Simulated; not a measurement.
The numbers below are computed, except where a source is named.
Effect of the nuclear size on neutral berkelium, [Rn] 5f9 7s2. Code: a radial shooting solver on a logarithmic mesh with Libxc functionals. Model: Dirac Kohn-Sham, PBE, spin-unpolarised, spherical densities, finite nucleus; open shells fill j = l - 1/2 first; Fermi nuclear charge, rms radius 5.82 fm. The rms radius is varied about that value; shifts are against it.

rms radius (fm),total energy shift (eV),density at nucleus (e/bohr^3),1s1/2 shift (meV),2s1/2 shift (meV),6s1/2 shift (meV),6p1/2 shift (meV),7s1/2 shift (meV),5f7/2 shift (meV),7p1/2 (empty) shift (meV)
4.8907,-175,1.056e+07,-66700,-11900,-38.2,0.461,-1.70,5.53,1.21
5.3152,-96.1,1.001e+07,-36600,-6520,-20.9,0.250,-0.933,3.03,0.663
5.8153,0,9.453e+06,0.000,0.000,0.000,0.000,0.000,0.000,0.000
6.1061,57.3,9.161e+06,21800,3880,12.5,-0.145,0.556,-1.81,-0.395
7.0365,247,8.36e+06,94100,16700,53.7,-0.608,2.39,-7.80,-1.70

Slopes of the eigenvalues against <r^2> in GHz/fm^2, as finite differences over the two radii next to the reference (eigenvalue slopes, not the field-shift constants of lines): 1s1/2 1560000, 2s1/2 278000, 6s1/2 894, 6p1/2 -10.6, 7s1/2 39.8, 5f7/2 -130, 7p1/2 (empty) -28.3.

Time and hardware: 5 timed runs behind this took 0.21 to 0.22 s of wall time each (median 0.22 s), on one thread of Arm Neoverse V2. The hosts were shared with other jobs.
